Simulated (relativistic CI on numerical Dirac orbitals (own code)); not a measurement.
## Magnetism of Cf4+, 5f8, in a crystal field

Calculated by Dirac-Coulomb-Breit CI, KLI orbitals optimised for each configuration, model QED, valence Slater integrals scaled by 0.7, one configuration in a parametric crystal field (own radial code).

Field parameters in Wybourne normalisation. The field is a parameter set, without covalency.

S is read from ⟨S²⟩ = S(S + 1).

Powder χT (cm³ K mol⁻¹) by Van Vleck's formula, with temperature-independent terms:

```csv
Field,2 K,5 K,10 K,20 K,50 K,100 K,200 K,300 K
"D3h, B20 = 2320, B40 = -1630, B60 = -2000, B66 = 1350 cm⁻¹",5.05,7.88,8.7,8.98,9.17,9.39,9.76,10
"D3h, B20 = 380, B40 = -2980, B60 = -1900, B66 = 1880 cm⁻¹",2.76,5.97,7.93,8.77,9.2,9.56,10.1,10.3
```

**Question.** For D3h, B20 = 380, B40 = -2980, B60 = -1900, B66 = 1880 cm⁻¹: what effective moment follows at 300 K?

**Answer.** μ_eff = √(8χT) = 9.06 μB. The LS value g√(J(J + 1)) of the free ion's 7F_6 level is 9.72 μB. The level holds only 61 % of that term, so intermediate coupling accounts for much of any difference.
